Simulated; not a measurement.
Consider the ligand exchange at a Ge–S bond: `C[S][Ge]([CH3])([F])[F]` + NH₃ → `[CH3][Ge]([NH2])([F])[F]` + CH₃SH.

Program: an electronic-structure code. Geometries: PBE0-D4/def2-TZVP. ΔE: electronic, gas phase. CCSD(T)/CBS adds triple-zeta CCSD(T) − MP2 to the extrapolated MP2 energy (def2 sets, frozen cores). This one scheme is used for every species. For Ge outer-core shells are correlated without core-valence functions, which leaves a few kJ/mol of doubt a bond. Scalar relativity is left out up to krypton. Each species was taken in one conformer, which may not be the lowest.

| species | HF/def2-SVP energy (Eh) |
| --- | --- |
| `C[S][Ge]([CH3])([F])[F]` | -2750.50913 |
| NH₃ | -56.14875 |
| `[CH3][Ge]([NH2])([F])[F]` | -2369.08846 |
| CH₃SH | -437.56663 |

Question: Work out ΔE.

Answer: ΔE = (-2369.08846) + (-437.56663) − (-2750.50913) − (-56.14875) = 0.00279 Eh = +7.3 kJ/mol. CCSD(T)/CBS gives +25.9 kJ/mol.

Question: What do rigid-rotor, harmonic-oscillator terms from PBE0-D4/def2-TZVP frequencies (298.15 K, 1 bar) make of the CCSD(T)/CBS value? (Best estimate.)

Answer: The calculation gave: ΔZPE = -4.7 kJ/mol, ΔH = +18.4 kJ/mol, ΔS = 12 J/(mol·K), ΔG = +14.9 kJ/mol. Modes under 50 cm⁻¹ make the entropy rough.

Largest T1 diagnostic among the species: 0.011.

From BLYP to BHLYP (50 % exact exchange), in def2-TZVPP and without D4, ΔE moves by −7.1 kJ/mol. In def2-TZVPP, CCSD(T) changes the Hartree–Fock value by +12.0 kJ/mol (the triples alone add +3.4 kJ/mol) and MP2 changes it by +15.2 kJ/mol.

Wall times of runs on species here (4 to 12 atoms): PBE0-D4/def2-TZVPP single point (4 runs), 0.35 to 3.3 s each on 2 to 4 threads, plus one NVIDIA H100 GPU for one of the runs; PBE0-D4/def2-TZVP vibrational analysis (4 runs), 7.5 s to 2.5 min each on 2 to 4 threads, plus one NVIDIA H100 GPU for one of the runs. They ran on various AMD EPYC, Arm Neoverse and Intel Xeon processors (where recorded). Some hosts and some GPUs were shared with other jobs. The program was a development build.
